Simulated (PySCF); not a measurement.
CH6O2Si3, SMILES [SiH3][Si@H]1C(=O)O[SiH2]1. Atoms are numbered in the order given.

```xyz
12

O      0.3382     2.4669     0.0685
C      0.5706     1.2992     0.0168
O      1.6519     0.7141     0.6515
Si     1.6316    -0.9743     0.2476
Si    -0.3141    -0.2586    -0.8270
Si    -2.3833    -0.7270     0.1737
H      1.5437    -1.7939     1.4837
H      2.8426    -1.3401    -0.5315
H     -0.3662    -0.1817    -2.3146
H     -3.3819     0.3153    -0.1972
H     -2.1890    -0.7389     1.6515
H     -2.8708    -2.0645    -0.2729
```

Coordinates come from a B3LYP-D3(BJ)/def2-SVP optimisation. The structure was generated by enumeration; whether it is a known compound was not checked.

Two levels are set side by side: PBE/pcSseg-1 (PySCF) and HF/pcSseg-1 (PySCF). GIAO shifts against H2O (¹⁷O), TMS (²⁹Si), TMS (¹H), TMS (¹³C) at the same level; non-relativistic, no solvent, atoms listed together averaged. Differences are taken from unrounded values.

| quantity | HF |
|---|---|
| δ(¹⁷O) of O1 (ppm) | 558.3 |
| δ(¹³C) of C2 (ppm) | 188.8 |
| δ(¹⁷O) of O3 (ppm) | 290.2 |
| δ(²⁹Si) of Si4 (ppm) | -16.9 |
| δ(²⁹Si) of Si5 (ppm) | -23.7 |
| δ(²⁹Si) of Si6 (ppm) | -92.9 |
| δ(¹H) of H7, H8 (ppm) | 5.09 |
| δ(¹H) of H9 (ppm) | 4.92 |

Question: What does PBE give, and how far is it from HF? (An estimate is asked for; the answer gives what the named calculation found.)

Answer: 
```csv
quantity,PBE,PBE minus HF
δ(¹⁷O) of O1 (ppm),544.9,-13.4
δ(¹³C) of C2 (ppm),176.5,-12.2
δ(¹⁷O) of O3 (ppm),363.4,73.1
δ(²⁹Si) of Si4 (ppm),-20.6,-3.6
δ(²⁹Si) of Si5 (ppm),-24.7,-1.0
δ(²⁹Si) of Si6 (ppm),-107.9,-15.0
"δ(¹H) of H7, H8 (ppm)",5.57,0.48
δ(¹H) of H9 (ppm),5.73,0.82
```

Rough cost on one machine, each run with all the roots and properties that it gave: HF against PBE within a factor of 2.
